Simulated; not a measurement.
Results at the PBE0-D4/def2-TZVP geometry: HOMO–LUMO gap (B3LYP/def2-TZVPP) 6.86 eV; HOMO–LUMO gap (PBE0/def2-TZVPP) 7.38 eV; LUMO energy (ωB97M-V/def2-TZVPP) 2.19 eV.

Each molecule was computed in one conformer, which needn't be the lowest.

Which molecule gave them?
A. `NC(N)(N)[SiH3]`
B. `NCN[SiH2]N`
C. `B[BH][GeH3]`
D. `B[SiH](F)BCl`

B. The others give `B[BH][GeH3]`: 5.43, 5.80, -0.12; `B[SiH](F)BCl`: 4.51, 4.88, -1.00; `NC(N)(N)[SiH3]`: 6.27, 6.73, 1.82.

B3LYP here is the variant with VWN-RPA as its local correlation; programs differ in this.

Wall times of runs on species here: PBE0-D4/def2-TZVP vibrational analysis (2 runs), 80 to 85 s each. They ran on 2 to 4 threads of AMD EPYC 7B13 or Arm Neoverse V2. Shared hosts; development build.
